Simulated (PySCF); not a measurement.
## Frontier levels across methods

Species: C₂H₁₀BNO.
Geometry (PBE0-D3(BJ)/def2-SVP, Å), atoms numbered from 1 in this order:
```
atom  x, y, z in Å
C1    -2.395   -0.061   -0.193
C2    -0.955    0.063    0.256
O3    -0.117   -0.565   -0.660
B4     1.245   -0.793   -0.315
N5     2.068    0.623   -0.714
H6    -3.078    0.441    0.510
H7    -2.679   -1.122   -0.262
H8    -2.528    0.387   -1.190
H9    -0.830   -0.375    1.266
H10   -0.707    1.146    0.365
H11    1.783   -1.621   -1.044
H12    1.485   -0.933    0.888
H13    3.072    0.520   -0.570
H14    1.898    0.830   -1.700
H15    1.744    1.421   -0.166
```

Basis pcSseg-1 throughout (PySCF), one geometry. The structure is a single PBE0-D3(BJ)/def2-SVP conformer in the gas phase; no vibrational or solvent corrections.

Problem. How do the orbital energies, the gap and the dipole change with the method?

Solution. 
```
   method                    kind  HOMO (eV)  LUMO (eV)  gap (eV)  μ (D)  SCF cycles
     BLYP                     GGA      -5.26      -0.66      4.60   5.20          15
     OPBE                     GGA      -5.31      -0.39      4.91   5.25          15
      PBE                     GGA      -5.35      -0.61      4.74   5.23          15
    B97-D                     GGA      -5.40      -0.49      4.91   5.22          14
      LDA                     LDA      -5.46      -0.73      4.73   5.28          15
     BP86                     GGA      -5.46      -0.50      4.97   5.24          15
      KT2                     GGA      -5.52      -0.65      4.88   5.12          15
      KT3                     GGA      -5.54      -0.80      4.74   5.13          15
    B97-2           global hybrid      -6.61       0.29      6.91   5.29          13
    B3LYP           global hybrid      -6.64      -0.10      6.54   5.29          13
     PBE0           global hybrid      -6.87       0.30      7.17   5.32          14
 mPW1PW91           global hybrid      -6.91       0.27      7.18   5.31          14
CAM-B3LYP  range-separated hybrid      -8.30       1.11      9.41   5.34          12
BHandHLYP           global hybrid      -8.37       0.97      9.33   5.35          12
  wB97X-D  range-separated hybrid      -8.79       2.17     10.96   5.35          12
  LC-wPBE  range-separated hybrid      -9.61       2.54     12.15   5.40          12
       HF            Hartree–Fock     -10.77       3.24     14.01   5.43          10
```

The HOMO spans 5.51 eV, from BLYP down to HF, and the gap runs from 4.60 eV (BLYP) to 14.01 eV (HF). Over the methods BLYP (0 %), OPBE (0 %), PBE (0 %), B97-D (0 %), LDA (0 %), BP86 (0 %), KT2 (0 %), KT3 (0 %), B97-2 (21 %), B3LYP (20 %), PBE0 (25 %), mPW1PW91 (25 %), BHandHLYP (50 %), HF (100 %), a straight line through the gap against the share of exact exchange rises by 0.92 eV for each 10 % (correlation coefficient 0.999). The dipole ranges from 5.12 D (KT2) to 5.43 D (HF). This basis has no diffuse functions.

Timing: 16 timed runs behind this (inputs of 15 atoms) took 4.8 to 17 s of wall time each (median 14 s), on one thread of Arm Neoverse V1 or Arm Neoverse V2. For example: HF/pcSseg-1 NMR shielding, 4.8 s; PBE0/pcSseg-1 NMR shielding, 10 s; wB97X-D/pcSseg-1 NMR shielding, 12 s; B97-D/pcSseg-1 NMR shielding, 16 s; BLYP/pcSseg-1 NMR shielding, 17 s; OPBE/pcSseg-1 NMR shielding, 17 s. The times give a sense of scale, and aren't a controlled comparison. The hosts were shared, so the times are rough.
